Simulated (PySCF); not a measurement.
These compounds are isomers of formula C4H10O2Si2.

A. SMILES C=C[Si@@H](O)C(=C)O[SiH3]
B. `CC(=O)[Si@@H]1C[C@H]1O[SiH3]`
C. `C=C[Si@](O)(C=O)[SiH2]C`

Spectrum 1. ¹H NMR (500 MHz, computed): δ 12.31 (s, 1H), 6.66 (m, 1H), 6.42 (m, 1H), 6.40 (m, 1H), 3.95 (m, 1H), 3.86 (m, 1H), 2.20 (br s, 1H), 0.32 (m, 3H). ¹³C{¹H} NMR (computed): δ 252.3 (CH), 144.8 (CH2), 140.0 (CH), -11.9 (CH3).

Spectrum 2. ¹H NMR (500 MHz, computed): δ 4.78 (s, 3H), 4.59 (m, 1H), 3.25 (m, 1H), 2.12 (s, 3H), 1.57 (m, 1H), 1.10 (m, 1H). ¹³C{¹H} NMR (computed): δ 241.4 (C), 60.9 (CH), 37.6 (CH3), 12.0 (CH2).

Spectrum 3. ¹H NMR (500 MHz, computed): δ 6.50 (m, 1H), 6.39 (m, 1H), 6.15 (m, 1H), 5.26 (d, 1H), 5.05 (br s, 1H), 4.95 (s, 3H), 4.73 (br s, 1H), 2.10 (br s, 1H). ¹³C{¹H} NMR (computed): δ 170.0 (C), 143.9 (CH), 141.6 (CH2), 105.0 (CH2).

- shielding tensors at PBE0/pcSseg-1 (GIAO)
- coordinates at the GFN2-xTB level
- code: PySCF 2.14
- single conformer, rapidly exchanging positions averaged, relativity neglected, isolated molecule

Referencing at the same level of theory: TMS for ¹H (σ = 31.72 ppm) and ¹³C (σ = 186.93 ppm). Where no couplings were computed, multiplicities follow the n + 1 count of equivalent neighbours, and m marks all less simple cases (inequivalent or close neighbours, rings, F or P nearby). Shifts are as computed. Against solution values, carbons near 30 ppm lie about +3 ppm off and those near 130 ppm about +5 ppm. Of 1309 compounds with measured shifts, 239 miss one by over three times the rms of a fit or turn the order of signals round; such compounds aren't used in these exercises. OH and NH positions are gas-phase values without hydrogen bonding to other molecules.

Q: Which spectrum belongs to which compound?

A: 1–C, 2–B, 3–A.

- Spectrum 1 (C): 4 ¹³C signals; δC 144.8 is a terminal =CH2 carbon; δC 140.0 is an alkene CH.
- Spectrum 2 (B): 4 ¹³C signals; δC 60.9 is a three-membered-ring carbon; δC 37.6 is a methyl carbon α to a carbonyl.
- Spectrum 3 (A): 4 ¹³C signals; δC 170.0 is an alkene carbon bearing oxygen; δC 143.9 is an alkene CH.

Timing: 3 timed runs behind this (PBE0/pcSseg-1 NMR shielding; inputs of 18 atoms) needed 42 to 67 s of wall time each, on one thread of Arm Neoverse N1 or Arm Neoverse V1. The hosts were shared with other jobs, which can slow a run.
